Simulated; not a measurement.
Results of a calculation; reference values are marked as such.
All-electron atom: La3+ in [Xe]. Level of theory: scalar-relativistic Kohn-Sham, LDA (Slater exchange, Perdew-Zunger correlation), spin-unpolarised, spherical densities, point nucleus (a radial shooting solver on a logarithmic mesh with Libxc functionals).

Normalised radial functions P(r) = r R(r), r in bohr:

r	4s	5s
0.001572	0.1153	0.0494
0.002096	0.1449	0.0620
0.002796	0.1801	0.0771
0.003729	0.2203	0.0943
0.004974	0.2636	0.1129
0.006634	0.3058	0.1309
0.008849	0.3390	0.1451
0.0118	0.3506	0.1500
0.01574	0.3230	0.1381
0.02099	0.2360	0.1007
0.028	0.0745	0.0313
0.03735	-0.1553	-0.0672
0.04981	-0.4034	-0.1732
0.06644	-0.5604	-0.2392
0.08932	-0.4745	-0.1995
0.1191	-0.0698	-0.0224
0.1589	0.5088	0.2249
0.2119	0.8485	0.3550
0.2827	0.5262	0.1822
0.377	-0.4060	-0.2382
0.5028	-1.2765	-0.5228
0.6707	-1.4194	-0.2929
0.8945	-0.9145	0.3499
1.193	-0.3559	0.8783
1.591	-0.0794	0.9138
2.122	-0.0090	0.5729
2.831	-0.0004	0.2204
3.775	0.0000	0.0479
5.035	0.0000	0.0051
6.716	0.0000	0.0002

4s: eigenvalue -289.23 eV, 3 radial nodes at r = 0.0310, 0.124, 0.337 bohr, <r> = 0.654 bohr, 90 % of the charge inside 0.941 bohr. 5s: eigenvalue -61.903 eV, 4 radial nodes at r = 0.0309, 0.122, 0.323, 0.773 bohr, <r> = 1.54 bohr, 90 % of the charge inside 2.20 bohr.

The run behind this took 0.18 s on one thread (processor not recorded).
